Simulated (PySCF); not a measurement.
From one molecule to another.

First species: C6H10O3.
Z-matrix (Å and degrees, GFN2-xTB geometry), rows numbered from 1:
```
C 
O   1  1.4044
C   2  1.4173  1  115.09
C   3  1.5290  2  113.05  1    73.95
C   3  1.5316  2  105.64  1  -164.36
C   5  1.4945  3  114.22  2   162.84
O   6  1.2062  5  126.17  3     3.65
C   6  1.5301  5  114.19  3  -175.57
O   8  1.1972  6  124.47  5     2.54
H   1  1.0973  2  111.17  3    52.35
H   1  1.0886  2  106.12  3   171.18
H   1  1.0954  2  112.17  3   -69.79
H   3  1.1036  2  109.31  1   -47.51
H   4  1.0876  3  110.01  2    55.34
H   4  1.0860  3  109.33  2   175.65
H   4  1.0869  3  110.88  2   -64.96
H   5  1.0937  3  109.28  2    41.47
H   5  1.0933  3  110.23  2   -74.44
H   8  1.1053  6  112.67  5  -178.02
```

Second species: ethanol, C₂H₆O.
InChI=1S/C2H6O/c1-2-3/h3H,2H2,1H3

Levels: PBE0/pcSseg-1 for dipole moment, HOMO energy, LUMO energy and HOMO–LUMO gap; GFN2-xTB for rotational constant A and rotational constant C. Geometries: GFN2-xTB. Each species is one conformer at its optimised geometry, gas phase, non-relativistic unless stated. Electronic properties by PySCF.

The conformers computed, where there is a choice (atom-mapped SMILES and torsion angles):
- `[CH3:1][O:2][C@@H:3]([CH3:4])[CH2:5][C:6](=[O:7])[CH:8]=[O:9]`: C1–O2–C3–C4 74°, O2–C3–C5–C6 163°, C3–C5–C6–O7 4°, C5–C6–C8–O9 3°
- `[CH3:1][CH2:2][OH:3]`: H–O3–C2–C1 -56°

Values for the first species:

| Item | Value |
| --- | --- |
| Dipole moment | 1.47 D |
| HOMO energy | -7.48 eV |
| LUMO energy | -2.79 eV |
| HOMO–LUMO gap | 4.69 eV |
| Rotational constant A | 3.176 GHz |
| Rotational constant C | 0.713 GHz |

(1) Estimate the same properties for the second species, and the change in each.

Results:

(1) 
```json
{"property": "dipole moment", "first": "1.47 D", "second": "1.71 D", "second less first": "+0.24 D"}
{"property": "HOMO energy", "first": "-7.48 eV", "second": "-7.70 eV", "second less first": "-0.22 eV"}
{"property": "LUMO energy", "first": "-2.79 eV", "second": "1.39 eV", "second less first": "+4.18 eV"}
{"property": "HOMO–LUMO gap", "first": "4.69 eV", "second": "9.09 eV", "second less first": "+4.40 eV"}
{"property": "rotational constant A", "first": "3.176 GHz", "second": "34.623 GHz", "second less first": "+31.447 GHz"}
{"property": "rotational constant C", "first": "0.713 GHz", "second": "8.185 GHz", "second less first": "+7.472 GHz"}
```

On the first: The dipole matches unit charges of opposite sign 0.31 Å apart (1 e·Å = 4.8032 D).

On the second: The dipole equals about 5.7 × 10⁻³⁰ C·m (1 D = 3.33564 × 10⁻³⁰ C·m).

Run times: of two timed runs behind this (PBE0/pcSseg-1 NMR shielding; inputs of 9 to 19 atoms), the shorter needed 4.2 s of wall time and the longer 35 s, on one thread of Arm Neoverse V2 (where recorded). Some hosts were shared with other jobs, which can slow a run.
